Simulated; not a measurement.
H₈Al₂N₂, singlet, geometry from GFN2-xTB (such geometries of metal compounds can be far from the true shape); PBE0/def2-TZVPPD.

Here is a job for the program.
Input:
```yaml
crystal:
  periodic: [false, false, false]
  atoms:
    - {symbol: Al, position_ang: [1.39926177, -0.05588989, -0.08918083]}
    - {symbol: Al, position_ang: [-1.40132529, 0.05348279, -0.04937024]}
    - {symbol: N, position_ang: [0.05447856, 1.37220537, 0.06255036]}
    - {symbol: H, position_ang: [0.07705275, 2.17773218, -0.56245026]}
    - {symbol: H, position_ang: [0.08317259, 1.76213278, 1.00985407]}
    - {symbol: H, position_ang: [2.24037918, -0.06512622, 1.21421732]}
    - {symbol: H, position_ang: [2.02011384, -0.10534525, -1.50230622]}
    - {symbol: N, position_ang: [-0.05188243, -1.36917698, 0.11176156]}
    - {symbol: H, position_ang: [-0.09263722, -2.19591149, -0.48393796]}
    - {symbol: H, position_ang: [-0.05215934, -1.72595576, 1.07246957]}
    - {symbol: H, position_ang: [-2.20327031, 0.10841378, 1.27738418]}
    - {symbol: H, position_ang: [-2.06399861, 0.05415358, -1.44425021]}
basis:
  gaussian:
    orbitals: def2-TZVPPD.json
hamiltonian:
  xc: pbe0
```
The basis file holds def2-TZVPPD in the JSON format of the Basis Set Exchange.

It wrote (shortened):

```
Functional definition: PBE0
1452 factors; their error is unknown
mean field evaluation 1: about -16289.0155 eV, gradient 7.6e1 eV
mean field evaluation 2: about -16276.4087 eV, gradient 1.0e2 eV
mean field evaluation 4: about -16299.5783 eV, gradient 1.5e0 eV
mean field evaluation 8: about -16299.6265 eV, gradient 2.7e-2 eV
mean field evaluation 16: about -16299.6265 eV, gradient 5.8e-6 eV
mean field -16299.62652034 eV, -599.0002263389 hartree, gradient 5.8e-6 eV, S^2 0.000000; 0 other end points of the search recorded, 0 dependent functions left out
reference -16299.62656793 eV, -599.0002280876 hartree; 24, 24 occupied and 282, 282 virtual orbitals, 1452 factors
Total energy: -16299.62656793 eV, -599.0002280876 hartree
```
